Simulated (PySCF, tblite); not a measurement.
Compound: C5H11AsO.
Structure used (GFN2-xTB), in Å, numbered top down from 1:
```xyz
18
C5H11AsO angstrom
O      1.4131   -1.9454   -1.0161
C      1.1330   -0.6033   -0.7514
C      1.9910    0.1303    0.3008
C      0.7087    0.7068    0.9198
C     -0.1334   -0.2670    0.0753
C     -1.3248    0.3227   -0.6504
As    -2.6203    1.0954    0.6477
H      1.4376   -2.4282   -0.1815
H      1.1398   -0.1096   -1.7255
H      2.7115    0.8489   -0.0821
H      2.5050   -0.5671    0.9615
H      0.6088    0.6117    2.0006
H      0.5348    1.7455    0.6370
H     -0.4486   -1.1377    0.6605
H     -0.9876    1.1300   -1.3083
H     -1.8062   -0.4363   -1.2719
H     -3.1238   -0.2421    1.1158
H     -3.7474    1.1517   -0.3435
```

Jobs on this species (18 atoms, 82 electrons) with PySCF (density fitting) and tblite. Hardware of each: Arm Neoverse N1, one thread, no GPU, shared host. The host was shared with other jobs, so the times are rough.

| level and settings | work | basis functions | SCF cycles | wall time |
| --- | --- | --- | --- | --- |
| GFN2-xTB | L-BFGS relaxation | – | – | – |
| B3LYP/def2-SVPD | 8 singlets by full TDDFT, 3 Tamm–Dancoff triplets, polarisability | 249 | ? | ? |
| GFN2-xTB | Hessian by finite differences | – | – | – |
| PBE0/pcSseg-1 | shieldings, ring-centre shieldings, charges and field gradients | 198 | 12 | 60 s |

Question: Fill in the missing figures.

Answer: 
- B3LYP/def2-SVPD; 8 singlets by full TDDFT, 3 Tamm–Dancoff triplets, polarisability: 1.8 min, 12 SCF cycles
